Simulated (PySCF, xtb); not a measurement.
prop-1-ynylcyclopropane (C6H8), SMILES CC#CC1CC1.

GFN2-xTB in xtb at its own geometry gives an orbital gap of 6.20 eV and a dipole moment of 0.22 D.

Geometry optimised at B3LYP-D3(BJ)/def2-SVP.

Problem. What does r2SCAN/def2-TZVP run with PySCF give? (An estimate is asked for; the answer gives what the named calculation found.)

Solution. gap 6.28 eV (levels -5.73 and 0.55 eV), dipole 0.18 D.
